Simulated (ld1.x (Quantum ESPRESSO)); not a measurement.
# PBE ultrasoft dataset for antimony (Sb), scalar-relativistic all-electron reference.

Input for ld1.x (Quantum ESPRESSO) 7.5:

```
&input
   title='Sb', zed=51., rel=1, dft='PBE', iswitch=3,
   config='[Kr] 4d10 5s2 5p3',
   nld=3, rlderiv=1.60, eminld=-13.0, emaxld=5.0, deld=0.04
 /
 &inputp
   pseudotype=3, tm=.true., lloc=-1, rcloc=1.10,
   nlcc=.true., new_core_ps=.true., rcore=1.00,
   file_pseudopw='Sb.UPF', file_wfcaegen='ae.wfc', file_wfcncgen='nc.wfc', file_beta='beta', file_chi='chi', file_wfcusgen='us.wfc'
 /
6
4S  1  0   2.00   0.00  1.00  1.15  0.0
5S  2  0   2.00   0.00  1.00  1.15  0.0
4P  2  1   6.00   0.00  1.25  1.45  0.0
5P  3  1   3.00   0.00  1.25  1.45  0.0
4D  3  2  10.00   0.00  1.10  1.45  0.0
4D  3  2   0.00  -0.90  1.10  1.45  0.0
 &test
   configts(1)='4s2 4p6 4d10 5s2 5p3'
 /
```

Command:

```bash
ld1.x < Sb.in > Sb.out
```

The program printed (shortened: banner, matrices, multipoles, cross overlaps and the repeated all-electron block are left out):

```
Program LD1 v.7.5
     --------------------------- All-electron run ----------------------------

     Sb
     scalar relativistic calculation

     atomic number is 51.00
     dft =PBE   lsd =0 sic =0 latt =0  beta=0.20 tr2=1.0E-14
     Exchange-correlation= PBE
                           (   1   4   3   4   0   0   0)
     mesh =1243 r(mesh) =  98.80758 a.u. xmin = -7.00 dx = 0.01250
     1 Ry =  13.60569312 eV, c = 137.03599908

     n l     nl                  e(Ry)          e(Ha)          e(eV)
     1 0     1S 1( 2.00)     -2227.4355     -1113.7177    -30305.8032
     2 0     2S 1( 2.00)      -338.9497      -169.4749     -4611.6462
     2 1     2P 1( 6.00)      -304.2841      -152.1420     -4139.9956
     3 0     3S 1( 2.00)       -66.4523       -33.2262      -904.1302
     3 1     3P 1( 6.00)       -55.1533       -27.5766      -750.3986
     4 0     4S 1( 2.00)       -10.9391        -5.4696      -148.8341
     4 1     4P 1( 6.00)        -7.4812        -3.7406      -101.7871
     3 2     3D 1(10.00)       -37.9157       -18.9579      -515.8696
     4 2     4D 1(10.00)        -2.4628        -1.2314       -33.5079
     5 0     5S 1( 2.00)        -0.9430        -0.4715       -12.8305
     5 1     5P 1( 3.00)        -0.3548        -0.1774        -4.8278

     final scf error:  9.3E-15 reached in  25 iterations

     Etot =  -12962.908074 Ry,   -6481.454037 Ha, -176369.349231 eV

     Ekin =   13558.029935 Ry,    6779.014967 Ha,  184466.394641 eV
     Encl =  -31351.634012 Ry,  -15675.817006 Ha, -426560.711266 eV
     Eh   =    5170.905808 Ry,    2585.452904 Ha,   70353.757593 eV
     Exc  =    -340.209805 Ry,    -170.104902 Ha,   -4628.790199 eV

     normalization and overlap integrals

     s(1S/1S) =  1.000000  <r> =   0.0284  <r2> =    0.0011  r(max) =   0.0184
     s(2S/2S) =  1.000000  <r> =   0.1226  <r2> =    0.0177  r(max) =   0.1034
     s(2P/2P) =  1.000000  <r> =   0.1071  <r2> =    0.0140  r(max) =   0.0826
     s(3S/3S) =  1.000000  <r> =   0.3305  <r2> =    0.1249  r(max) =   0.2991
     s(3P/3P) =  1.000000  <r> =   0.3288  <r2> =    0.1254  r(max) =   0.2918
     s(4S/4S) =  1.000000  <r> =   0.7908  <r2> =    0.7072  r(max) =   0.7266
     s(4P/4P) =  1.000000  <r> =   0.8523  <r2> =    0.8293  r(max) =   0.7639
     s(3D/3D) =  1.000000  <r> =   0.3054  <r2> =    0.1106  r(max) =   0.2449
     s(4D/4D) =  1.000000  <r> =   1.0302  <r2> =    1.2548  r(max) =   0.8442
     s(5S/5S) =  1.000000  <r> =   2.2266  <r2> =    5.6485  r(max) =   1.9025
     s(5P/5P) =  1.000000  <r> =   2.9196  <r2> =    9.9411  r(max) =   2.3530

     ------------------------ End of All-electron run ------------------------

     --------------------- Generating US pseudopotential ---------------------

      Generating local potential from pseudized AE potential:
      Matching radius rcloc =   1.1000

      Local pseudo, rcloc= 1.098 Estimated cut-off energy=    20.73 Ry

      Computing core charge for nlcc:

       r > 1.01 : true rho core
      Core charge pseudized with two Bessel functions
      Integrated core pseudo-charge :   0.63

      Wfc   4S  rcut= 0.993  Using Troullier-Martins method
      Wfc-us  4S rcutus= 1.154  Estimated cut-off energy=    40.43 Ry

      Wfc   5S  rcut= 0.993  Using Troullier-Martins method
      Wfc-us  5S rcutus= 1.154  Estimated cut-off energy=    79.03 Ry

      Wfc   4P  rcut= 1.244  Using Troullier-Martins method
      Wfc-us  4P rcutus= 1.445  Estimated cut-off energy=    41.62 Ry

      Wfc   5P  rcut= 1.244  Using Troullier-Martins method
      Wfc-us  5P rcutus= 1.445  Estimated cut-off energy=    77.75 Ry

      Wfc   4D  rcut= 1.098  Using Troullier-Martins method
      Wfc-us  4D rcutus= 1.445  Estimated cut-off energy=    56.83 Ry

      Wfc   4D  rcut= 1.098  Using Troullier-Martins method
      Wfc-us  4D rcutus= 1.445  Estimated cut-off energy=    73.53 Ry

     ------------------- End of pseudopotential generation -------------------

     Computing logarithmic derivative in   1.60712

       Warning: n=2, l=1 expected 0 nodes, found 1
       Setting wfc to zero for this iteration
       (This warning will only be printed once per wavefunction)

     Computing logarithmic derivative in   1.60712
     Computing the partial wave expansion
     R is outside the sphere for l=    0 j= 0.00
     R is outside the sphere for l=    0 j= 0.00
     R is outside the sphere for l=    1 j= 0.00
     R is outside the sphere for l=    1 j= 0.00
     R is outside the sphere for l=    2 j= 0.00
     R is outside the sphere for l=    2 j= 0.00

     ---------------------- Testing the pseudopotential ----------------------

     Sb
     scalar relativistic calculation

     atomic number is 51.00   valence charge is 23.00
     dft =PBE   lsd =0 sic =0 latt =0  beta=0.20 tr2=1.0E-14
     mesh =1243 r(mesh) =  98.80758 xmin = -7.00 dx = 0.01250

     n l     nl             e AE (Ry)        e PS (Ry)    De AE-PS (Ry)
     1 0     4S   1( 2.00)      -10.93910      -11.35624        0.41714  !
     2 1     4P   1( 6.00)       -7.48121       -7.88498        0.40377  !
     3 2     4D   1(10.00)       -2.46278       -2.82358        0.36079  !
     2 0     5S   1( 2.00)       -0.94302       -0.88640       -0.05662  !
     3 1     5P   1( 3.00)       -0.35484       -0.33723       -0.01761  !

     eps = 6.1E-15  iter =106

     Etot =  -12962.908074 Ry,   -6481.454037 Ha, -176369.349231 eV
     Etotps =  -480.584510 Ry,    -240.292255 Ha,   -6538.685368 eV

     Ekin =     125.707055 Ry,      62.853528 Ha,    1710.331616 eV
     Encl =   -1036.206001 Ry,    -518.103000 Ha,  -14098.300861 eV
     Ehrt =     389.668546 Ry,     194.834273 Ha,    5301.710654 eV
     Ecxc =     -39.595474 Ry,     -19.797737 Ha,    -538.723864 eV
     (Ecc =      -0.810674 Ry,      -0.405337 Ha,     -11.029778 eV)
     Epseu=      79.841363 Ry,      39.920682 Ha,    1086.297087 eV

     ---------------------- End of pseudopotential test ----------------------
```

A Bessel basis up to 400 Ry misses an occupied level by 1.45 Ry, so cutoffs and ghosts were not judged. Its overlap operator is not positive definite in a basis up to 400 Ry (lowest eigenvalue p -0.13), so the file is unfit for use: the generalised eigenproblem breaks down once the basis is large enough, and its test numbers describe a broken file. The potential misses its own reference levels by up to 5.7 eV, so it is not fit for use.

Generation and configuration tests took about 2.4 s on one core of a shared server CPU.
